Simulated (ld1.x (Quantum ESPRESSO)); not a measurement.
Results of a calculation; reference values are marked as such.
**Hardness and transferability of assorted potentials**

Generated with ld1.x 7.5 (TM, RRKJ, ultrasoft, PAW), atompaw 4.2 or ONCVPSP 4.0.1. The cutoff is in Ry: for ld1.x and atompaw files where the sum of valence levels is converged to 10 mRy in a Bessel basis, for ONCV files where the hardest occupied wave has 1 mHa per electron of residual kinetic energy. The error is the largest all-electron minus pseudo excitation energy over each file’s own four to seven test configurations (ionisations up to +4, promotions, holes and added fractions of an electron), all of which were solved. The labels leave out finer settings (local radius, basis sizes, second energies), which also bear on the numbers. Spin-polarised tests are not counted. The rows are a selection from randomly drawn settings: files with unsolved tests, undetermined cutoffs or missed reference levels are left out.

A true bound ghost makes a file unfit for plane-wave use even where its test errors are small: the radial tests pick states by their node count and pass the ghost by.

| element | potential | cutoff (Ry) | largest error (meV) | bound ghosts |
| --- | --- | --- | --- | --- |
| Ga | TM semilocal, PBE, scalar-relativistic, rc 1.65/2.45/2.10 (spd), local d, core correction yes, reference 4s2 4p0.5 | 15 | -144 | none |
| As | ultrasoft, PW91, scalar-relativistic, rc 1.70/1.95 (sp), local smoothed, core correction yes, reference 4s1.75 4p3.25 | 12 | -454 | none |
| In | TM, LDA (PZ), scalar-relativistic, rc 2.10/2.85/2.15 (spd), local smoothed, core correction no, reference 5s2 5p0 | 12 | +134 | d |
| Hf | TM semilocal, Wu–Cohen, scalar-relativistic, rc 2.50/3.15/2.00 (spd), local s, core correction yes, reference 5d2 6s1.5 6p0.5 | 21 | -244 | none |
| Pb | ultrasoft, LDA (PZ), scalar-relativistic, rc 1.85/2.80/1.30/3.15 (spdf), local smoothed, core correction yes, reference 5d10 6s1 6p3 | 70 | -58 | s |
| Ra | TM, LDA (PZ), scalar-relativistic, rc 3.60/4.20/3.95 (spd), local d, core correction no, reference 6d0 7s0.5 7p0 | 6 | +364 | s, p |

Q: Fill in the row for Mg: ultrasoft, LDA (PZ), scalar-relativistic, rc 1.10/1.35/1.20 (spd), local d, core correction yes, reference 2s2 2p6 3s1.75 3p0.

A: cutoff 55 Ry, largest error -634 meV, bound ghosts: none.

Q: Fill in the row for N: TM semilocal, PBE, scalar-relativistic, rc 1.05/2.30 (sp), local p, core correction no, reference 2s1.75 2p3.25.

A: cutoff 50 Ry, largest error +4481 meV, bound ghosts: none.

Q: Fill in the row for F: PAW, LDA (PZ), scalar-relativistic, rc 0.95/1.50 (sp), local smoothed, core correction yes, reference 2s2 2p5.

A: cutoff 35 Ry, largest error -78 meV, bound ghosts: none.

Run times: 9 timed runs behind this took 0.77 to 3 s of wall time each (median 1.8 s), on one thread (processor not recorded).
